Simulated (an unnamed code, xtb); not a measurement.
## Two structures of CH6FInOSi

Structure I: `C[Si@H](F)[O][InH2]`, a singlet. Structure II: a singlet given by its coordinates. Both are isolated molecules in the gas phase, relaxed with PBE0-D3(BJ)/def2-SVP; the shapes shown needn't be the lowest conformers.

I (Å):

```
atom    x (Å)    y (Å)    z (Å)
   C  -1.3431   0.2650  -1.1674
   F  -0.2779   0.9988   1.3426
  In   2.7458  -0.9712   0.9877
   O   0.9407  -0.9868   0.0831
  Si  -0.5129  -0.3136   0.3900
   H  -0.7055   0.9881  -1.6990
   H  -1.5313  -0.5841  -1.8425
   H  -2.3066   0.7493  -0.9453
   H  -1.3871  -1.2296   1.1794
   H   3.9302  -1.5556  -0.1026
   H   2.7194  -0.4276   2.6118
```

II (Å):

```xyz
11

C    -1.0840    0.4969   -1.4458
F     1.2213    0.5222    1.3816
In   -0.9759   -0.5351    0.4263
O     0.7005   -1.7869    0.4392
Si    1.9442   -0.9608    1.0505
H    -0.4460    1.3907   -1.3777
H    -0.6891   -0.1573   -2.2357
H    -2.1089    0.8038   -1.6935
H    -1.9082   -0.7913    1.8424
H     3.0531   -0.6584    0.1036
H     2.4739   -1.4470    2.3540
```

Close contacts (Å): C1–In3 2.14, F2–Si5 1.68, In3–O4 2.09, In3–Si5 3.02, O4–Si5 1.61, C1–H6 1.10, C1–H7 1.10, C1–H8 1.10, In3–H9 1.71, Si5–H10 1.49, Si5–H11 1.49.

Estimate which is lower in electronic energy at CCSD(T)/def2-SVP + ΔMP2/def2-TZVPP, and by roughly how much.

The CCSD(T)/def2-SVP + ΔMP2/def2-TZVPP calculation puts structure I lower, by 22.3 kJ/mol.

The same difference at several levels:

```json
{"level": "PBE0-D3(BJ)/def2-SVP", "geometry": "PBE0-D3(BJ)/def2-SVP", "E(II) − E(I) (kJ/mol)": "+28.1", "departure from the last row (kJ/mol)": "+5.8", "job, with rough time for the two": "optimisation, 41 s"}
{"level": "HF/def2-SVP", "geometry": "PBE0-D3(BJ)/def2-SVP", "E(II) − E(I) (kJ/mol)": "+38.4", "departure from the last row (kJ/mol)": "+16.1", "job, with rough time for the two": "part of the CCSD(T) run"}
{"level": "MP2/def2-SVP", "geometry": "PBE0-D3(BJ)/def2-SVP", "E(II) − E(I) (kJ/mol)": "+20.2", "departure from the last row (kJ/mol)": "−2.0", "job, with rough time for the two": "part of the CCSD(T) run"}
{"level": "CCSD(T)/def2-SVP", "geometry": "PBE0-D3(BJ)/def2-SVP", "E(II) − E(I) (kJ/mol)": "+21.8", "departure from the last row (kJ/mol)": "−0.5", "job, with rough time for the two": "single point"}
{"level": "CCSD(T)/def2-SVP + ΔMP2/def2-TZVPP", "geometry": "PBE0-D3(BJ)/def2-SVP", "E(II) − E(I) (kJ/mol)": "+22.3", "departure from the last row (kJ/mol)": "", "job, with rough time for the two": "single point, 30 s"}
```

None of the levels shown reverses the order. The largest departure from CCSD(T)/def2-SVP + ΔMP2/def2-TZVPP is that of HF/def2-SVP, 16.1 kJ/mol. Levels run at GFN2-xTB geometries aren't shown. The last row adds to CCSD(T) the change of the MP2 difference between the two basis sets, here +0.5 kJ/mol.

With harmonic frequencies from PBE0-D3(BJ)/def2-SVP (ideal gas, rigid rotor, one conformer each, 298.15 K, 1 atm): on the last row, ΔE + ΔZPE = +25.8 kJ/mol. A mode under 50 cm⁻¹ makes harmonic enthalpies and free energies unreliable, so none is given.

The correlated steps freeze 12 core orbitals; the filled d shell of In is correlated, in a basis made for valence electrons. Atoms past krypton carry core potentials in the def2 sets and no spin–orbit term is included. Codes used: unnamed code; the last row on 2 threads of Intel(R) Xeon(R) 6975P-C (Granite Rapids) on a shared host.
